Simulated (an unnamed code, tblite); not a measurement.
Cost and result up the ladder for TiCp(NH2)3 (C5H11N3Ti) (20 atoms). Total charge 0; singlet. Geometry: B3LYP-D4/def2-SVP.

```xyz
20

Ti    0.281   -0.091   -0.529
C    -1.541    0.877    0.722
C    -0.331    1.393    1.267
C     0.375    0.320    1.857
C    -0.393   -0.863    1.674
C    -1.584   -0.513    0.992
H    -2.290    1.452    0.179
H    -0.001    2.429    1.212
H     1.356    0.376    2.326
H    -0.112   -1.866    1.993
H    -2.365   -1.204    0.681
N     1.743   -1.292   -0.424
H     2.574   -1.126   -0.986
H     1.919   -2.043    0.238
N     1.069    1.395   -1.405
H     1.584    2.169   -0.991
H     0.858    1.601   -2.378
N    -0.827   -0.799   -1.895
H    -0.488   -1.532   -2.514
H    -1.829   -0.683   -2.020
```

The unnamed code on 4 threads of Arm Neoverse V1 on a shared host; xTB runs through tblite. Times are rough, summed over both states, and most runs start from the orbitals of an earlier one. PBE0-D4/def2-TZVP serves as the yardstick here, not as an exact answer. The other state is a doublet.

The xTB rows come from tblite. B3LYP takes the VWN-RPA correlation. HOMO above LUMO, or a gap near zero within one spin, warns that the state may not be the lowest or that an electron is smeared out.

Raw xTB energies of ions are shifted by several eV.

```json
{"level": "GFN2-xTB", "functions": "52", "wall time": "–", "vertical IE (eV)": "11.90", "difference from PBE0-D4/def2-TZVP (eV)": "3.77", "remarks": "–"}
{"level": "GFN1-xTB", "functions": "63", "wall time": "–", "vertical IE (eV)": "13.06", "difference from PBE0-D4/def2-TZVP (eV)": "4.94", "remarks": "–"}
{"level": "PBE-D4/def2-TZVP", "functions": "359", "wall time": "30 s", "vertical IE (eV)": "7.82", "difference from PBE0-D4/def2-TZVP (eV)": "-0.30", "remarks": "gap within one spin near zero (+1 doublet)"}
{"level": "B3LYP-D4/def2-TZVP (with forces)", "functions": "359", "wall time": "66 s", "vertical IE (eV)": "8.12", "difference from PBE0-D4/def2-TZVP (eV)": "0.00", "remarks": "–"}
{"level": "PBE0-D4/def2-TZVP", "functions": "359", "wall time": "77 s", "vertical IE (eV)": "8.13", "difference from PBE0-D4/def2-TZVP (eV)": "0.00", "remarks": "–"}
```
